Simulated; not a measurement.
The phosphorus ion P12+, 3 electrons, occupied as [He] 2s0.5 3s0.5 (fractional occupations, a model configuration).

Calculated with a radial shooting solver on a logarithmic mesh with Libxc functionals: non-relativistic Kohn-Sham, r2SCAN, spin-polarised, spherical densities, point nucleus; open shells are filled with parallel spins first; meta-GGA in the generalised Kohn-Sham scheme.

Energy parts (hartree):
| part | energy |
|---|---|
| total | -231.81464 |
| kinetic | 231.75526 |
| electron-nucleus | -476.74477 |
| Hartree | 23.14814 |
| exchange-correlation | -9.97327 |

Orbitals (lengths in bohr, moments of r in powers of bohr):
orbital  occ.  eigenvalue (hartree)      <r^4>  <1/r>
1s up       1             -98.27420  0.0005098  14.68
1s down     1             -98.19451  0.0005071  14.67
2s up     0.5             -21.91672    0.08038  3.416
3s up     0.5              -9.28422      1.922  1.450

The highest occupied level is 3s up at -252.64 eV. The electron density at the nucleus is 2124 e/bohr^3. Summed over all electrons, <r^2> = 0.7182 bohr^2, which gives a Langevin (diamagnetic) susceptibility term of -0.569 x 10^-6 cm^3/mol. Spin moment in Bohr magnetons: 1. The density falls to 0.001 e/bohr^3 at r = 1.83 bohr. Virial ratio -V/T = 2.00026.

Run on one thread of a shared host, so times are rough (Arm Neoverse V2): 0.05 s of CPU time, 0.05 s wall, 11 iterations on 2476 mesh points.
